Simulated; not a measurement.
## Ligand exchange: SnH2(CH3)Cl + BClF2 → SnH2(CH3)F + BCl2F

Species: SnH2(CH3)Cl, singlet; BClF2 `FB(F)Cl`, singlet; SnH2(CH3)F, singlet; BCl2F (dichlorofluoroborane) `FB(Cl)Cl`, singlet. The partners trade Cl for F: Sn–Cl and B–F bonds give way to Sn–F and B–Cl.

Shapes, held fixed at every level: PBE0-D4/def2-TZVP. Programs: an electronic-structure code. The zero-point and thermal change to 298 K, harmonic and unscaled (PBE0-D4/def2-TZVP), is -2.5 kJ/mol.

```csv
level,kind,ΔH(298 K) (kJ/mol),less CCSD(T)/def2-TZVPP,core time (sum over the molecules)
SPW92/def2-TZVPP,LDA,+93.3,-5.6,8.7 s
PBE-D4/def2-TZVPP,GGA,+86.5,-12.4,14 s
r2SCAN0-D4/def2-TZVPP,global hybrid,+101.3,+2.4,28 s
wB97M-V/def2-TZVPP,range-separated hybrid,+96.2,-2.7,65 s
wB97X-V/def2-TZVPP,range-separated hybrid,+93.1,-5.8,40 s
MP2/def2-TZVPP,perturbation theory,+98.0,-0.9,–
CCSD/def2-SVP,coupled cluster or CI,+101.8,+2.9,–
CCSD(T)/def2-TZVPP,coupled cluster or CI,+98.9,0.0,3.6 min
```

The highest level, CCSD(T)/def2-TZVPP, gives ΔH(298 K) = +98.9 kJ/mol; the levels span +86.5 to +101.8. The column of differences is taken from that level and isn't an error. No measured value is set beside it here. For atoms past krypton def2 sets carry core potentials with scalar relativity. Outer-core shells of Sn are correlated, in sets that cover them unevenly. Core time is wall time times threads, on shared x86 and Arm servers, and rough.

Run times: 32 timed runs behind this (inputs of 4 to 8 atoms) took 0.45 to 89 s of wall time each (median 3.5 s), on 2 to 4 threads of Arm Neoverse V1 (where recorded). Of these: PBE-D4/def2-TZVPP single point (4 runs), 0.85 to 2.4 s each; PBE0-D4/def2-TZVP vibrational analysis (4 runs), 12 to 89 s each. Each time covers all that its run computed. Some hosts were shared, and the program was a development build.
